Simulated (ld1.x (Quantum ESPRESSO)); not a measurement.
PBE ultrasoft dataset for selenium (Se), fully relativistic all-electron reference.

selenium, ultrasoft, made with ld1.x (Quantum ESPRESSO) 7.5 (PBE, fully relativistic). Core [Ne], reference 3s2 3p6 3d10 4s2 4p2 (charge +2). Waves: 3s (bound): rcut 0.85, rcutus 1.10 bohr; 4s (bound): rcut 0.85, rcutus 1.10 bohr; 3p (bound): rcut 0.80, rcutus 0.85 bohr; 4p (bound): rcut 0.80, rcutus 0.85 bohr; 3d (bound): rcut 1.15, rcutus 1.30 bohr; 3d channel at -2.75 Ry: rcut 1.15, rcutus 1.30 bohr. Local part: all-electron potential smoothed inside 1.25 bohr (lloc = -2). Core correction: a·sin(br)/r model core, default radius (core density twice the valence density). Augmentation charge: PSQ, inside the norm-conserving radii.

Open shells are filled in proportion to 2j + 1 (rel_dist='average').

All-electron outer shells of the reference configuration (PBE, scalar-relativistic, ld1.x):

```csv
shell,level (eV),outermost node (bohr),outermost maximum (bohr)
2p,-1436.54,–,0.13
3s,-236.26,0.24,0.50
3p,-175.72,0.21,0.50
3d,-75.82,–,0.45
4s,-37.63,0.70,1.47
4p,-25.46,0.73,1.69
```

Problem. What does a ghost test show?

Solution. No extra level below or beside the all-electron valence levels (s, p1/2, p3/2, d3/2, d5/2, f tested).

Problem. Is the overlap operator S = 1 + Σ q|β⟩⟨β| positive definite (Bessel basis up to 400 Ry)?

Solution. Yes: its lowest eigenvalue is 0.09 (d3/2 channel).

Test run stopped at test 3 of 7 (negative rho), 2 before it not solved. Not counted: 3s2 3p6 3d10 4s2 4p4 (pseudo-atom not self-consistent, printed error -10.3 eV); 3s2 3p6 3d10 4s2 4p3 (solver errors, printed error -8458 eV).

Time and hardware: the run behind this took 5.3 s of wall time on one thread (processor not recorded).
